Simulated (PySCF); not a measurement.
C₄H₁₀B (charge -1).
Numbering: `[BH3-:1][CH:2]1[CH2:3][CH2:4][CH2:5]1` (hydrogens: H6, H7, H8 on B1; H9 on C2; H10, H11 on C3; H12, H13 on C4; H14, H15 on C5)

Geometry (PBE0-D3(BJ)/def2-SVP, Å), atoms numbered from 1 in this order:
```xyz
15
C4H10B angstrom
B      1.8627    0.5672    0.1465
C      0.3111    0.4134   -0.3330
C     -0.8465    0.5479    0.6948
C     -1.6057   -0.5788   -0.0289
C     -0.2680   -0.9882   -0.6711
H      2.0995    1.7419    0.5142
H      2.0678   -0.2106    1.1124
H      2.6445    0.2692   -0.7871
H      0.0792    1.0846   -1.1866
H     -0.5044    0.2263    1.6943
H     -1.3519    1.5247    0.8041
H     -2.3058   -0.1730   -0.7811
H     -2.1561   -1.3248    0.5769
H     -0.2801   -1.3208   -1.7250
H      0.2448   -1.7629   -0.0742
```

Method used: PySCF, PBE0-D3(BJ)/def2-SVP geometry optimisation, gas phase.

Take the most abundant isotopes and a rigid rotor. The values belong to one conformer with, in the numbering `[BH3-:1][CH:2]1[CH2:3][CH2:4][CH2:5]1`, B1–C2–C3–C4 -142°, C2–C3–C4–C5 19°, C3–C4–C5–C2 -19°, B1–C2–C5–C4 142°.

Task: What are A, B and C (MHz)?

Result: Ia = 52.76, Ib = 127.88, Ic = 157.50 u·Å²; 505379 MHz·u·Å²/I gives A = 9578, B = 3952, C = 3209 MHz.

Task: What kind of rotor is it?

Result: An asymmetric top: κ = (2 × 3952 − 9578 − 3209)/(9578 − 3209) = -0.77.

Task: What does the inertial defect say?

Result: Not planar: Δ = Ic − Ia − Ib = -23.15 u·Å². For a rigid frame Δ = −2 Σ m c², so Σ m c² = 11.57 u·Å² lies off the ab plane: 9.09 from hydrogen and 2.49 from heavier atoms. The atom farthest from that plane is 1.52 Å away.

Task: Give the other two planar moments, Paa and Pbb, and the rms extents of the mass along the axes.

Result: Paa = Σ m a² = (Ib + Ic − Ia)/2 = 116.31 and Pbb = Σ m b² = (Ia + Ic − Ib)/2 = 41.19 u·Å². With the mass M = 69.09 u, the rms extents √(P/M) along a, b and c are 1.30, 0.77, 0.41 Å.

Task: Which lines would a microwave search look for?

Result: The dipole components (about the centre of mass, as the species is charged) are |μa| = 7.72 D, |μb| = 0.00 D, |μc| = 0.90 D; the mirror of this Cs structure is the ac plane, so μb vanishes by symmetry and there are no b-type lines. Intensities carry the squares of the components, which stand as 1.00 : 0.01 (a : c). Some lines, for components of 0.1 D or more:

| type | branch | J(Ka,Kc) | MHz | lower level (cm⁻¹) |
| --- | --- | --- | --- | --- |
| a | Q | 1(1,0) ← 1(1,1) | 743 | 0.427 |
| a | Q | 2(1,1) ← 2(1,2) | 2229 | 0.879 |
| c | Q | 4(1,4) ← 4(0,4) | 3111 | 2.355 |
| c | Q | 3(1,3) ← 3(0,3) | 4068 | 1.422 |
| a | Q | 3(1,2) ← 3(1,3) | 4455 | 1.557 |
| c | Q | 1(1,1) ← 1(0,1) | 5626 | 0.239 |
| a | R | 2(0,2) ← 1(0,1) | 14253 | 0.239 |
| c | Q | 4(2,3) ← 4(1,3) | 14420 | 2.706 |
| c | Q | 3(2,2) ← 3(1,2) | 15810 | 1.706 |
| a | R | 3(1,3) ← 2(1,2) | 20326 | 0.879 |
| a | R | 3(2,2) ← 2(2,1) | 21482 | 1.517 |
| a | R | 3(2,1) ← 2(2,0) | 21754 | 1.519 |
| a | R | 4(2,3) ← 3(2,2) | 28589 | 2.233 |
| a | R | 4(3,1) ← 3(3,0) | 28793 | 3.235 |
| c | Q | 4(3,2) ← 4(2,2) | 29215 | 3.220 |
| a | R | 4(2,2) ← 3(2,1) | 29245 | 2.245 |
| a | R | 4(1,3) ← 3(1,2) | 29979 | 1.706 |
| c | R | 3(2,1) ← 2(1,1) | 38702 | 0.954 |
| c | R | 3(2,2) ← 2(1,2) | 40591 | 0.879 |
| c | R | 3(3,1) ← 2(2,1) | 51514 | 1.517 |
| c | R | 4(3,2) ← 3(2,2) | 58801 | 2.233 |

Task: Estimate the classical rotational partition function at 50 K, 298.15 K and 500 K.

Result: Point group Cs, symmetry number σ = 1; q = (√π/σ)·√((kT/h)³/(ABC)), k/h = 20836.6 MHz/K: 5410 at 50 K, 78700 at 298.15 K, 171000 at 500 K.

No frequency check. No vibrational averaging or centrifugal distortion is included, and the geometry carries the error of its method. A rigid rotor knows nothing of internal rotation, which can split or shift real lines. Quadrupole hyperfine structure (11B) is left out.

Cost: the PBE0-D3(BJ)/def2-SVP geometry optimisation behind this (15 atoms in its input) took 34 s of wall time on one thread (processor not recorded).
